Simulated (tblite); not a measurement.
Input of a run (GFN2-xTB geometry optimisation, gas phase (tblite 0.8.0)), started from a force field or distance geometry:
```
{"job": {"kind": "relax", "xc": "GFN2-xTB", "basis": "xTB"}, "charge": 0, "multiplicity": 1}
C      1.993100    -0.461600     0.146600
C      0.584100    -0.978900     0.181000
C     -0.459000    -0.193600     0.012000
Si    -0.238400     1.623800    -0.317500
F     -0.277900     2.395300     1.193800
C     -1.861600    -0.733300     0.052800
F     -1.792200    -2.078000     0.297400
F     -2.391500    -0.461100    -1.184900
F     -2.505800    -0.029700     1.065700
H      2.728100    -1.144800     0.591600
H      1.994100     0.551500     0.579400
H      2.230600    -0.401600    -0.945000
H      0.393400    -2.033200     0.383600
H      1.006100     1.892500    -1.018600
H     -1.407600     2.060700    -1.060000
```

Output (eV, eV/Å):
```
step      E/eV     max force
  0    -879.32331    2.094
  1    -879.62170    1.463
  2    -879.81354    2.005
  3    -879.88140    0.624
  4    -879.90050    0.374
  5    -879.92123    0.370
  6    -879.94152    0.529
  7    -879.96096    0.455
  8    -879.97181    0.263
  9    -879.97915    0.196
 10    -879.98472    0.217
 11    -879.98887    0.209
 12    -879.99156    0.142
 13    -879.99396    0.163
 14    -879.99702    0.209
 15    -880.00067    0.185
 16    -880.00407    0.144
 17    -880.00700    0.145
 18    -880.00990    0.125
 19    -880.01263    0.172
 20    -880.01466    0.128
 21    -880.01592    0.076
 22    -880.01681    0.080
 23    -880.01771    0.085
 24    -880.01851    0.084
 25    -880.01899    0.052
 26    -880.01927    0.052
 27    -880.01958    0.063
 28    -880.02009    0.076
 29    -880.02085    0.102
 30    -880.02171    0.100
 31    -880.02252    0.072
 32    -880.02329    0.088
 33    -880.02417    0.116
 34    -880.02537    0.114
 35    -880.02673    0.087
 36    -880.02794    0.086
 37    -880.02923    0.083
 38    -880.03073    0.130
 39    -880.03221    0.135
 40    -880.03370    0.097
 41    -880.03534    0.112
 42    -880.03729    0.108
 43    -880.03964    0.143
 44    -880.04178    0.142
 45    -880.04268    0.221
 46    -880.04618    0.145
 47    -880.04909    0.125
 48    -880.05288    0.168
 49    -880.05588    0.163
 50    -880.05813    0.176
 51    -880.06019    0.111
 52    -880.06187    0.118
 53    -880.06490    0.136
 54    -880.06728    0.169
 55    -880.07059    0.189
 56    -880.07386    0.129
 57    -880.07458    0.261
 58    -880.07857    0.109
 59    -880.07961    0.061
 60    -880.08054    0.062
 61    -880.08084    0.051
 62    -880.08143    0.057
 63    -880.08194    0.063
 64    -880.08255    0.056
 65    -880.08314    0.054
 66    -880.08354    0.045
 67    -880.08377    0.037
 68    -880.08394    0.031
 69    -880.08414    0.042
 70    -880.08434    0.042
 71    -880.08451    0.042
 72    -880.08465    0.033
 73    -880.08481    0.026
 74    -880.08498    0.025
 75    -880.08512    0.024
 76    -880.08522    0.024
 77    -880.08531    0.025
 78    -880.08543    0.025
 79    -880.08561    0.027
 80    -880.08584    0.027
 81    -880.08603    0.035
 82    -880.08612    0.026
 83    -880.08624    0.023
 84    -880.08636    0.022
 85    -880.08648    0.020
 86    -880.08665    0.023
 87    -880.08692    0.035
 88    -880.08716    0.038
 89    -880.08737    0.038
 90    -880.08755    0.039
 91    -880.08767    0.039
 92    -880.08782    0.048
 93    -880.08800    0.034
 94    -880.08819    0.036
 95    -880.08839    0.035
 96    -880.08865    0.039
 97    -880.08899    0.044
 98    -880.08927    0.048
 99    -880.08954    0.054
100    -880.08977    0.040
101    -880.09003    0.038
102    -880.09030    0.035
103    -880.09086    0.056
104    -880.09128    0.063
105    -880.09153    0.086
106    -880.09198    0.062
107    -880.09227    0.039
108    -880.09250    0.028
109    -880.09258    0.023
110    -880.09267    0.018
111    -880.09272    0.017
112    -880.09277    0.019
113    -880.09283    0.017
114    -880.09290    0.020
115    -880.09297    0.020
116    -880.09304    0.016
117    -880.09308    0.016
118    -880.09311    0.012
119    -880.09312    0.013
120    -880.09314    0.014
121    -880.09316    0.013
122    -880.09319    0.013
123    -880.09321    0.013
124    -880.09323    0.009
```

**Question.** Summarise the run.

**Answer.** The energy falls by 74.3 kJ/mol over 124 L-BFGS steps, the largest force on an atom goes from 2.09 to 0.009 eV/Å, and the atoms move by 0.611 Å rms after alignment. The bond that changes most is Si4–F5 (fluorine-bound silicon to silicon-bound fluorine), which shortens by 0.086 Å. Bonds longer at the end by more than 0.005 Å: 2 of 14; shorter: 10. Among the angles that change most is C2–C3–Si4, from 120.8° to 128.2°. Among the dihedrals that turn most is C2–C3–Si4–H15, from 153° to -158°. The energy never rose by more than 1e-5 eV on the way. The first step brought 39 % of the lowering.

**Question.** What are the final bond lengths?

**Answer.** C1–C2 1.483 Å, C2=C3 1.331 Å, C3–Si4 1.891 Å, Si4–F5 1.611 Å, C3–C6 1.490 Å, C6–F7 1.341 Å, C6–F8 1.351 Å, C6–F9 1.349 Å, C1–H10 1.090 Å, C1–H11 1.085 Å, C1–H12 1.089 Å, C2–H13 1.085 Å, Si4–H14 1.455 Å, Si4–H15 1.450 Å. Numbering counts from 1 in the input's order; the species is `C/C=C(\[SiH2]F)C(F)(F)F`.

Run on an Arm Neoverse N1 with one thread, on a shared host.

Its GFN2-xTB frequencies are all real (lowest 23 cm⁻¹). One conformer, not necessarily the lowest. 3 starts were optimised and ended at 0.00, 0.00 and 1.99 kcal/mol (GFN2-xTB); the lowest of these is shown.

These are computed values.
